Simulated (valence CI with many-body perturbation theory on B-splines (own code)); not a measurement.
**Forbidden lines of Md77+**

Method: valence CI with perturbative core correlation (CI+MBPT): six valence electrons over a frozen Dirac-Fock core [Ar], radial functions for each j: 7 s, 7 p, 8 d, 6 f, 4 g, 1 h, with the one-electron correlation potential Σ1 (screened to all orders), the two-electron term Σ2, the three-electron term Σ3, Breit, model QED; selected single and double excitations, second order for the rest, scaled by the run's own slope (own B-spline code, finite nucleus).

No measured spectrum was set against this ion. As an estimate, large intervals hold to a few tenths of a per cent, small ones and those within an open d or f shell to about a per cent. Among the levels kept, up to 400 cm⁻¹ of a level comes from second order outside the variational space, and about a tenth of that is noise between levels of different J, which matters for small intervals. Only levels of the ground parity were solved; by the run's estimate the other parity begins above the list, which can be wrong where configurations are misplaced.

Lines 1 to 25 of 25 in falling wavelength, among levels below 2901400 cm⁻¹, chosen from the decays that carry over 1 % of a level's rate. Wavelengths and rates use the calculated energies. Electric multipoles are in the length gauge with retardation, E1 and E2 with the static RPA response of the core. M1 uses the relativistic operator with retardation. Weak lines are less certain than strong ones. Lines between different terms over intervals too small for the method are left out, as are lines whose strength nearly cancels. The highest levels of a list are the least certain. Branching is blank where the lifetime is uncertain.

Levels are named by their leading jj configuration (3d3/2^4 stands for four electrons in 3d with j = 3/2), which in mixed levels can hold well under half, so a name can repeat and another be missing. Letters in brackets count levels of one name in rising energy.

```
λ vac (Å)                      Upper                      Lower  Type   A (s⁻¹)  Branch %
    925.7      (3d3/2^4 3d5/2^2) J=2      (3d3/2^4 3d5/2^2) J=4    E2  8.55e-02     100.0
    434.1      (3d3/2^3 3d5/2^3) J=0  (3d3/2^3 3d5/2^3) J=1 [a]    M1  1.42e+05          
    390.3      (3d3/2^4 3d5/2^2) J=0      (3d3/2^4 3d5/2^2) J=2    E2  2.51e+01     100.0
    340.3  (3d3/2^3 3d5/2^3) J=4 [b]      (3d3/2^3 3d5/2^3) J=5    M1  2.59e+04       1.1
    266.2  (3d3/2^3 3d5/2^3) J=4 [b]  (3d3/2^3 3d5/2^3) J=4 [a]    M1  6.37e+04       2.8
    47.89  (3d3/2^3 3d5/2^3) J=1 [a]      (3d3/2^4 3d5/2^2) J=0    M1  5.36e+07      14.1
    43.90  (3d3/2^3 3d5/2^3) J=3 [a]      (3d3/2^4 3d5/2^2) J=2    M1  8.69e+07      26.5
    42.66  (3d3/2^3 3d5/2^3) J=1 [a]      (3d3/2^4 3d5/2^2) J=2    M1  3.28e+08      85.9
    42.02  (3d3/2^3 3d5/2^3) J=4 [a]      (3d3/2^4 3d5/2^2) J=4    M1  2.79e+08     100.0
    41.91  (3d3/2^3 3d5/2^3) J=3 [a]      (3d3/2^4 3d5/2^2) J=4    M1  2.41e+08      73.5
    41.33  (3d3/2^3 3d5/2^3) J=1 [b]      (3d3/2^4 3d5/2^2) J=0    M1  1.30e+08      94.5
    40.81      (3d3/2^3 3d5/2^3) J=6      (3d3/2^4 3d5/2^2) J=4    E2  1.70e+04     100.0
    40.66  (3d3/2^3 3d5/2^3) J=2 [a]      (3d3/2^4 3d5/2^2) J=2    M1  1.70e+08      99.9
    40.62      (3d3/2^3 3d5/2^3) J=5      (3d3/2^4 3d5/2^2) J=4    M1  5.88e+07      99.8
    40.41  (3d3/2^3 3d5/2^3) J=3 [b]      (3d3/2^4 3d5/2^2) J=2    M1  2.75e+07      30.7
    38.84      (3d3/2^3 3d5/2^3) J=0      (3d3/2^4 3d5/2^2) J=2    E2  5.04e+05          
    38.72  (3d3/2^3 3d5/2^3) J=3 [b]      (3d3/2^4 3d5/2^2) J=4    M1  6.18e+07      69.0
    37.77  (3d3/2^3 3d5/2^3) J=4 [b]      (3d3/2^4 3d5/2^2) J=2    E2  2.46e+04       1.1
    37.41  (3d3/2^3 3d5/2^3) J=3 [c]      (3d3/2^4 3d5/2^2) J=2    M1  3.68e+07      58.4
    37.38  (3d3/2^3 3d5/2^3) J=1 [b]      (3d3/2^4 3d5/2^2) J=2    M1  7.27e+06       5.3
    37.29  (3d3/2^3 3d5/2^3) J=2 [b]      (3d3/2^4 3d5/2^2) J=2    M1  1.86e+07      97.5
    36.29  (3d3/2^3 3d5/2^3) J=4 [b]      (3d3/2^4 3d5/2^2) J=4    M1  2.07e+06      90.0
    36.29  (3d3/2^3 3d5/2^3) J=4 [b]      (3d3/2^4 3d5/2^2) J=4    E2  1.08e+05       4.7
    35.96  (3d3/2^3 3d5/2^3) J=3 [c]      (3d3/2^4 3d5/2^2) J=4    M1  2.61e+07      41.4
    35.85  (3d3/2^3 3d5/2^3) J=2 [b]      (3d3/2^4 3d5/2^2) J=4    E2  2.37e+05       1.2
```

Time and hardware: the run behind this took 2.3 min (wall time) on one thread of Intel Xeon at 2.3 GHz. The host was shared, so the time is rough.
